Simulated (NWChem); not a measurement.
System meant: GaH3OF2; SMILES of its parts O.[GaH]([F])[F]

Here is an NWChem input.

```
start job
memory heap 200 mb stack 900 mb global 1100 mb
geometry units angstroms noautoz
  Ga    -0.290103     0.000404    -0.336989
  H     -0.776962     0.001204    -1.810758
  F     -0.309166    -1.460693     0.678779
  F     -0.304354     1.461563     0.678770
  O      1.821578    -0.003104    -0.097613
  H      1.861230    -0.782432     0.492736
  H      1.863845     0.776031     0.492735
end
basis spherical
  Ga library def2-svp
  H library def2-svp
  F library def2-svp
  O library def2-svp
end
dft
  xc xpbe96 cpbe96
  iterations 4
  mulliken
end
task dft energy
```

End of the output:

```
    Atom       Charge   Shell Charges
 -----------   ------   -------------------------------------------------------
    1 Ga  31    30.82   2.00  2.00  1.93  0.67  0.28  5.99  5.83  1.00  0.53  7.78  2.05  0.77
    2 H    1     1.07   0.59  0.46  0.02
    3 F    9     9.21   1.98  1.02  0.77  3.19  2.25  0.00
    4 F    9     9.21   1.98  1.02  0.77  3.19  2.25  0.00
    5 O    8     7.92   1.97  0.85  0.56  2.66  1.86  0.02
    6 H    1     0.88   0.54  0.17  0.17
    7 H    1     0.88   0.54  0.17  0.17

 center of mass
 --------------
 x =  -0.08776997 y =  -0.00424912 z =   0.00000000

 moments of inertia (a.u.)
 ------------------
         398.564032951898           0.000000013422           0.000000000000
           0.000000013422         544.252417554687           0.000000000000
           0.000000000000           0.000000000000         354.709950261752

     Multipole analysis of the density
     ---------------------------------

     L   x y z        total         alpha         beta         nuclear
     -   - - -        -----         -----         ----         -------
     0   0 0 0      0.000000    -30.000000    -30.000000     60.000000

     1   1 0 0      1.039950      0.519975      0.519975      0.000000
     1   0 1 0     -0.146730     -0.073365     -0.073365      0.000000
     1   0 0 1     -0.000000     -0.000000     -0.000000      0.000000

     2   2 0 0    -20.474242    -78.428983    -78.428983    136.383724
     2   1 1 0      3.035420     -1.176522     -1.176522      5.388465
     2   1 0 1      0.000000      0.000000      0.000000      0.000000
     2   0 2 0    -24.936214    -40.504043    -40.504043     56.071872
     2   0 1 1      0.000000      0.000000      0.000000      0.000000
     2   0 0 2    -27.275535    -84.420942    -84.420942    141.566350

 ------------------------------------------------------------------------
 dft energy failed                                                                                  0
 ------------------------------------------------------------------------
 ------------------------------------------------------------------------
  current input line :
    23: task dft energy
 ------------------------------------------------------------------------
 ------------------------------------------------------------------------
 This type of error is most commonly associated with calculations not reaching convergence criteria
 ------------------------------------------------------------------------
 For more information see the NWChem manual at https://nwchemgit.github.io

0:dft energy failed:Received an Error in Communication
```

Question: What is wrong, and how is it mended?

Answer: Convergence was not reached. Cause: the SCF was allowed too few iterations. This input runs:
```
start job
memory heap 200 mb stack 900 mb global 1100 mb
geometry units angstroms noautoz
  Ga    -0.290103     0.000404    -0.336989
  H     -0.776962     0.001204    -1.810758
  F     -0.309166    -1.460693     0.678779
  F     -0.304354     1.461563     0.678770
  O      1.821578    -0.003104    -0.097613
  H      1.861230    -0.782432     0.492736
  H      1.863845     0.776031     0.492735
end
basis spherical
  * library def2-svp
end
dft
  xc xpbe96 cpbe96
  iterations 150
  mulliken
end
task dft energy
```
It converges to -2200.64436 Ha (PBE/def2-SVP).
